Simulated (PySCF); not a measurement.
Isomers of C5H6O2SSi, one GFN2-xTB conformer each. Single-point energies are computed at PBE0/pcSseg-1 (PySCF, gas phase, no added dispersion term), electronic only.

Problem. Rank them by PBE0/pcSseg-1 energy, lowest first (kcal/mol).
A. `[O:1]=[c:2]1[cH:3][c:4]([S:5][SiH3:6])[cH:7][cH:8][o:9]1` with C3–C4–S5–Si6 4°
B. `[CH2:1]=[CH:2][SiH2:3][S:4][C:5](=[C:6]=[O:7])[CH:8]=[O:9]` with C1–C2–Si3–S4 150°, C2–Si3–S4–C5 -68°, Si3–S4–C5–C6 173°, S4–C5–C8–O9 2°
C. `[O:1]=[C:2]1[CH:3]=[C:4]([S:5][SiH3:6])[C:7](=[O:8])[CH2:9]1` with C3–C4–S5–Si6 180°

Solution. C (0.0), A (0.3), B (32.2).

As drawn, the highest has cumulated double bonds and an Si–C bond, which the lowest lacks. Neighbours under 2.5 kcal/mol apart (O=C1C=C(S[SiH3])C(=O)C1 and O=c1cc(S[SiH3])cco1) can change places with a better method, another conformer or zero-point energy. GFN2-xTB itself gives, in the same order: 5.0, 0.0, 53.9. GFN2-xTB puts O=c1cc(S[SiH3])cco1 lowest instead; measured from each level's own lowest isomer, the values differ by up to 21.7 kcal/mol (C=C[SiH2]SC(=C=O)C=O: 53.9 against 32.2).

Problem. Which frontier levels, dipoles and rotational constants go with these structures?

Solution. 
```tsv
SMILES	HOMO (eV, PBE0/pcSseg-1)	LUMO (eV)	dipole (D)	A, B, C (MHz)
O=C1C=C(S[SiH3])C(=O)C1	-7.38	-3.11	1.52	2955, 758.8, 611.0
O=c1cc(S[SiH3])cco1	-6.97	-1.82	4.12	2295, 741.2, 564.3
C=C[SiH2]SC(=C=O)C=O	-6.61	-2.45	2.35	2325, 721.4, 628.7
```

Time and hardware: 3 timed runs behind this (PBE0/pcSseg-1 NMR shielding; inputs of 15 atoms) needed 36 s to 2 min of wall time each, on one thread of Arm Neoverse V1 or Arm Neoverse V2 (where recorded). Some hosts were shared with other jobs, which can slow a run.
